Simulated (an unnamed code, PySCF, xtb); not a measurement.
Gas-phase reaction 2 R1 → P1, each structure at its B3LYP-D3(BJ)/def2-TZVP stationary point, reached from a drawn start (curvature not checked).
R1: H2 (SMILES [H][H]), charge 0, multiplicity 1.
P1, H4 (SMILES [H][H].[H][H]) (charge 0, multiplicity 1):
```csv
atom,x (Å),y (Å),z (Å)
H,0.0000,0.3720,-1.8600
H,0.0000,-0.3720,-1.8600
H,0.0000,0.3720,1.8600
H,0.0000,-0.3720,1.8600
```

P less R. No zero-point or thermal terms. One arrangement of each flexible species, with no search for the lowest. No counterpoise correction.

Run with the unnamed code (Gaussian orbitals); PySCF for the D3/D4 terms; xtb for the GFN methods. All values are computed, each at the level named.

```
level                      reaction energy (kJ/mol)
-------------------------  ------------------------
GFN1-xTB                                       -0.1
HF/aug-cc-pVQZ                                  0.2
BLYP-D3(BJ)/def2-TZVPPD                         0.2
BLYP-D4/def2-TZVPPD                             0.2
revPBE/def2-TZVPPD                             -0.1
revPBE-D3(BJ)/def2-TZVPPD                      -0.4
r2SCAN-D3(BJ)/def2-TZVPPD                       0.3
MP2/aug-cc-pVQZ                                 [?]
CCSD(T)/aug-cc-pVDZ                             [?]
```

Task: Complete the blanks.

Result: 
- MP2/aug-cc-pVQZ, reaction energy (kJ/mol): -0.1
- CCSD(T)/aug-cc-pVDZ, reaction energy (kJ/mol): -0.1

The unnamed code is a quantum-chemistry and plane-wave program.
